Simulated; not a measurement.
The numbers below are computed, except where a source is named.
Q: The table gives one normalised radial function P(r) = r R(r) (large component) of Fr65+ in [Ar] 3d4 (r in bohr). Level of theory: Dirac Kohn-Sham, relativistic LDA (MacDonald-Vosko exchange, VWN5 correlation), spin-unpolarised, spherical densities, finite nucleus; open shells fill j = l - 1/2 first; Fermi nuclear charge, rms radius 5.6951 fm (a radial shooting solver on a logarithmic mesh with Libxc functionals).

r	P
0.00117	0.5535
0.001308	0.5948
0.001475	0.6412
0.001663	0.6895
0.00186	0.7360
0.002097	0.7869
0.002346	0.8348
0.002645	0.8858
0.002982	0.9353
0.003336	0.9792
0.003761	1.0219
0.00424	1.0585
0.004743	1.0850
0.005348	1.1027
0.005981	1.1065
0.006744	1.0939
0.007604	1.0603
0.008505	1.0067
0.009589	0.9219
0.01073	0.8140
0.01209	0.6650
0.01363	0.4796
0.01525	0.2736
0.0172	0.0199
0.01939	-0.2629
0.02169	-0.5448
0.02445	-0.8531
0.02735	-1.1307
0.03083	-1.3954
0.03477	-1.5995
0.03889	-1.7093
0.04384	-1.7129
0.04943	-1.5744
0.05529	-1.3032
0.06234	-0.8596
0.06973	-0.3179
0.07862	0.3623
0.08864	1.0867
0.09915	1.7351
0.1118	2.3224
0.125	2.7057
0.141	2.8912
0.159	2.8287
0.1778	2.5695
0.2005	2.1365
0.226	1.6268
0.2528	1.1590
0.285	0.7303
0.3188	0.4292
0.3595	0.2156
0.4053	0.0945
0.4533	0.0382
0.5111	0.0123
0.5763	0.0033
0.6446	0.0008
0.7268	0.0001
0.8129	0.0000
0.9166	0.0000

Which n and l does it have? It may be an empty orbital.

A: n = 3, l = 0: the number of nodes gives n - l - 1 = 2, the rise at small r points to l (this Dirac orbital starts outside the nucleus as r^gamma with gamma = sqrt((l + 1)^2 - (Z/c)^2) = 0.77; the j = 1/2 orbital of l + 1 starts with the same power, but with a smaller coefficient, and then steepens), and the extent must fit the shell. The curve is that of 3s1/2. 3s1/2: eigenvalue -8776.6 eV, 2 radial nodes at r = 0.0173, 0.0739 bohr, <r> = 0.153 bohr, 90 % of the charge inside 0.225 bohr.

Cost: the run behind this needed 0.07 s (wall time) on one thread (processor not recorded).
